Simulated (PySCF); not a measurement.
# SMILES C=C(C)/C(C)=C/OC, C7H12O

Molfile (atoms numbered from 1):
```
C7H12O
     RDKit          3D

 20 19  0  0  0  0  0  0  0  0999 V2000
   -2.9717   -0.1484   -0.7264 C   0  0  0  0  0  0  0  0  0  0  0  0
   -1.8068    0.4182   -0.3582 C   0  0  0  0  0  0  0  0  0  0  0  0
   -1.7587    1.8895   -0.0464 C   0  0  0  0  0  0  0  0  0  0  0  0
   -0.5708   -0.3705   -0.2538 C   0  0  0  0  0  0  0  0  0  0  0  0
   -0.5990   -1.8405   -0.5464 C   0  0  0  0  0  0  0  0  0  0  0  0
    0.5878    0.2248    0.1011 C   0  0  0  0  0  0  0  0  0  0  0  0
    1.7469   -0.4524    0.2099 O   0  0  0  0  0  0  0  0  0  0  0  0
    2.8699    0.3010    0.5746 C   0  0  0  0  0  0  0  0  0  0  0  0
   -3.0562   -1.2101   -0.9645 H   0  0  0  0  0  0  0  0  0  0  0  0
   -3.8845    0.4478   -0.8000 H   0  0  0  0  0  0  0  0  0  0  0  0
   -1.0671    2.4230   -0.7188 H   0  0  0  0  0  0  0  0  0  0  0  0
   -2.7521    2.3443   -0.1569 H   0  0  0  0  0  0  0  0  0  0  0  0
   -1.4153    2.0733    0.9846 H   0  0  0  0  0  0  0  0  0  0  0  0
    0.3923   -2.2859   -0.3988 H   0  0  0  0  0  0  0  0  0  0  0  0
   -1.3144   -2.3626    0.1094 H   0  0  0  0  0  0  0  0  0  0  0  0
   -0.9127   -2.0338   -1.5853 H   0  0  0  0  0  0  0  0  0  0  0  0
    0.6480    1.2957    0.3218 H   0  0  0  0  0  0  0  0  0  0  0  0
    3.7212   -0.3893    0.6334 H   0  0  0  0  0  0  0  0  0  0  0  0
    3.0994    1.0817   -0.1729 H   0  0  0  0  0  0  0  0  0  0  0  0
    2.7374    0.7825    1.5603 H   0  0  0  0  0  0  0  0  0  0  0  0
  1  2  2  0
  2  3  1  0
  2  4  1  0
  4  5  1  0
  4  6  2  0
  6  7  1  0
  7  8  1  0
  1  9  1  0
  1 10  1  0
  3 11  1  0
  3 12  1  0
  3 13  1  0
  5 14  1  0
  5 15  1  0
  5 16  1  0
  6 17  1  0
  8 18  1  0
  8 19  1  0
  8 20  1  0
M  END
```

Computed with TDDFT CAM-B3LYP/aug-cc-pVDZ circular dichroism and optical rotation, one conformer, gas phase in PySCF. Geometry: PBE0-D3(BJ)/def2-SVP.

No stereocentre is labelled: unless the shape is locked (an allene, a helicene, a hindered biaryl), the mirror image is equally populated and a measured rotation or CD is zero.

Question: Give the optical rotatory dispersion at 633, 589.3, 546, 436, 405, 365, 355 nm.

Answer: [α] in deg dm⁻¹ (g/mL)⁻¹:
```
λ (nm)  origin-invariant length gauge  modified velocity gauge  length gauge (centre of mass)  isotropic polarisability (au)
   633                          +24.7                    +24.5                          +24.7                          106.3
 589.3                          +29.5                    +29.3                          +29.5                          107.1
   546                          +36.0                    +35.8                          +36.0                          108.2
   436                          +68.8                    +68.3                          +68.8                          113.4
   405                          +87.5                    +86.9                          +87.5                          116.0
   365                         +127.4                   +126.6                         +127.4                          121.5
   355                         +142.2                   +141.2                         +142.1                          123.4
```

Question: And for the mirror image at 589.3 nm?

Answer: -29.5 deg dm⁻¹ (g/mL)⁻¹ (origin-invariant length gauge): the same size and the opposite sign.

Question: What is the molar rotation [Φ] = [α]·M/100 of the geometry above at 589.3 nm?

Answer: With M = 112.17 g/mol, +33.1 deg cm² dmol⁻¹ (origin-invariant length gauge).

The first excitation lies at 5.02 eV (247 nm) with R = -30.0 × 10⁻⁴⁰ esu² cm² (velocity form).

The PySCF run behind this (20 atoms in its input) took 2.6 min (wall time) on one thread of Arm Neoverse V1, with a peak memory of 1.3 GiB. The host was shared with other jobs.
